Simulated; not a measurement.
Values are calculated unless marked as measured or tabulated.
How relativity changes the ionisation of the curium ion Cm2+ ([Rn] 5f8) to Cm3+ ([Rn] 5f7). Spin-unpolarised spherical Kohn-Sham, PBE, point nucleus unless stated (finite: rms radius 5.8153 fm), a radial shooting solver on a logarithmic mesh with Libxc functionals. A level marked "c x" has the speed of light scaled by that factor and shares open shells by 2j + 1; other Dirac levels either fill j = l - 1/2 first or share by 2j + 1.

| level | E(Cm2+) (hartree) | E(Cm3+) (hartree) | IE (eV) | HOMO | <r> HOMO (bohr) |
|---|---|---|---|---|---|
| non-rel. | -28396.6947 | -28395.5878 | 30.121 | 5f | 1.154 |
| scalar-rel. | -31225.1052 | -31224.2353 | 23.670 | 5f | 1.270 |
| scalar-rel., finite nucleus | -31198.6859 | -31197.8157 | 23.681 | 5f | 1.270 |
| Dirac, 2j+1 shares | -31365.8167 | -31364.9567 | 23.401 | 5f7/2 | 1.298 |
| Dirac, low j first | -31365.9405 | -31365.1130 | 22.518 | 5f7/2 | 1.305 |
| Dirac, 2j+1 shares, finite nucleus | -31338.7851 | -31337.9246 | 23.414 | 5f7/2 | 1.297 |
| Dirac, c x 0.85 | -33252.7238 | -33251.9478 | 21.115 | 5f7/2 | 1.385 |
| Dirac, c x 1.5 | -29504.6244 | -29503.6302 | 27.053 | 5f7/2 | 1.207 |
| Dirac, c x 5 | -28486.9168 | -28485.8201 | 29.842 | 5f7/2 | 1.159 |

NIST Atomic Spectra Database: 20.1 eV (semi-empirical). The relativistic part of the total energy of Cm2+ is -2942 hartree (Dirac, 2j+1 shares, finite nucleus), 10 % of the non-relativistic value. Spin polarisation and multiplet splitting of open shells are left out at every level.

Beside tabulated values, note that relativity, absent from the non-relativistic runs, is large for the heavy elements, and spin-unpolarised runs miss the spin-polarisation part of the exchange energy of open shells, and scalar-relativistic runs lack spin-orbit coupling.

Timing: 18 timed runs behind this needed 0.14 to 0.26 s of wall time each (median 0.22 s), on one thread (processor not recorded).
